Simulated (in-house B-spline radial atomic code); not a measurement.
Configurations of Db2+, with energies counted from [Rn] 5f14 6d2 7s1. Computed with a B-spline radial code for spherical atoms: Dirac-Hartree-Fock, average of configuration, Fermi nucleus of rms radius 5.95995 fm. Energies include first-order Breit, QED and recoil terms.

Occupations are held fixed; configurations that lie above the ionisation limit could autoionise.

| configuration | E - E(ref) (eV) | highest orbital | its <r> (bohr) |
| --- | --- | --- | --- |
| [Rn] 5f14 6d2 8s1 | 12.311 | 8s1/2 | 5.891 |
| [Rn] 5f14 6d2 10s1 | 18.775 | 10s1/2 | 14.79 |
| [Rn] 5f14 6d2 10p1 | 19.393 | 10p3/2 | 17.42 |
| [Rn] 5f14 6d2 6g1 | 19.528 | 6g7/2 | 14.61 |
| [Rn] 5f14 6d2 7g1 | 20.432 | 7g7/2 | 21.1 |
| [Rn] 5f14 6d2 8g1 | 21.019 | 8g7/2 | 28.58 |
| [Rn] 5f13 6d2 7s1 8g1 | 44.991 | 8g7/2 | 28.52 |
| [Xe] 4f14 5d10 5f14 6s2 6p5 6d2 7s1 7g1 | 61.109 | 7g7/2 | 21.04 |
| [Xe] 4f14 5d10 5f14 6s2 6p5 6d2 7s1 10g1 | 62.388 | 10g7/2 | 46.47 |

(1) Order these further configurations by energy, lowest first.
A. [Rn] 5f13 6d2 7s2
B. [Rn] 5f13 6d2 7s1 7p1
C. [Rn] 5f14 6d1 7s1 10g1
D. [Rn] 5f14 6d2 9s1
E. [Rn] 5f13 6d2 7s1 9p1

(2) How far above the reference does [Xe] 4f14 5d10 5f14 6s2 6p5 6d2 7s1 8g1 lie?

(3) How far above the reference does [Rn] 5f14 6d2 11s1 lie?

(4) How far above the reference does [Xe] 4f14 5d10 5f14 6s2 6p5 6d2 7s1 9g1 lie?

Results:

(1) D (16.655 eV), C (21.229 eV), A (22.808 eV), B (29.88 eV), E (41.617 eV).

(2) 61.697 eV; its least bound orbital is 8g7/2 with <r> = 28.52 bohr.

(3) 19.974 eV; its least bound orbital is 11s1/2 with <r> = 20.73 bohr.

(4) 62.1 eV; its least bound orbital is 9g7/2 with <r> = 36.99 bohr.

Run times: 18 timed runs behind this needed 2.2 to 8.2 s of wall time each (median 3.3 s), on one thread (processor not recorded).
